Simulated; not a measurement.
The numbers below are computed, except where a source is named.
The bromine ion Br2+, 33 electrons, occupied as [Ar] 3d10 4s2 4p3 (the NIST ground configuration).

Code: a radial shooting solver on a logarithmic mesh with Libxc functionals. Model: scalar-relativistic Kohn-Sham, Wu-Cohen GGA, spin-polarised, spherical densities, point nucleus; open shells are filled with parallel spins first.

Energy parts (eV):
part                       energy
total                  -70876.811
kinetic                 72412.030
electron-nucleus      -170158.164
Hartree                 29344.109
exchange-correlation    -2474.786

Orbitals (lengths in bohr, moments of r in powers of bohr; <r^-3> diverges for s and p1/2; r(max) is where P^2 peaks):
orbital  occ.  eigenvalue (eV)  <r^-3>      <r>   <1/r>   r(max)
1s up       1        -13339.75       -  0.04276   35.65  0.02792
1s down     1        -13339.52       -  0.04276   35.65  0.02792
2s up       1        -1756.743       -   0.1896   7.895   0.1592
2s down     1        -1756.616       -   0.1896   7.895   0.1592
2p up       3        -1552.885    1357   0.1654   7.729   0.1274
2p down     3        -1552.676    1357   0.1655   7.729   0.1274
3s up       1        -261.8264       -   0.5517   2.593   0.4840
3s down     1        -261.5074       -   0.5514   2.593   0.4841
3p up       3        -197.4419   197.1   0.5643   2.441   0.4809
3p down     3        -197.0799   197.3   0.5637   2.442   0.4810
3d up       5         -90.8068   23.28   0.5906   2.152   0.4305
3d down     5         -90.3398   23.41   0.5874   2.159   0.4303
4s up       1         -43.0877       -    1.588  0.8343    1.393
4s down     1         -39.9408       -    1.583  0.8421    1.378
4p up       3         -29.4444   19.04    1.838  0.7114    1.581
4p down     0         -26.2330   19.13    1.857  0.7091    1.571

The highest occupied level is 4p up at -29.444 eV. The density falls to 0.001 e/bohr^3 at r = 3.51 bohr. For comparison, the ionisation energy in NIST's Atomic Spectra Database is 34.87 eV (measured). In exact Kohn-Sham theory the highest level is minus the ionisation energy, but local and semilocal functionals leave it too shallow, through self-interaction and a potential that decays too fast; potentials with the right tail come closer. Summed over all electrons, <r^2> = 24.82 bohr^2, which gives a Langevin (diamagnetic) susceptibility term of -19.7 x 10^-6 cm^3/mol.

Time and hardware: the run behind this needed 0.23 s of wall time on one thread (processor not recorded).
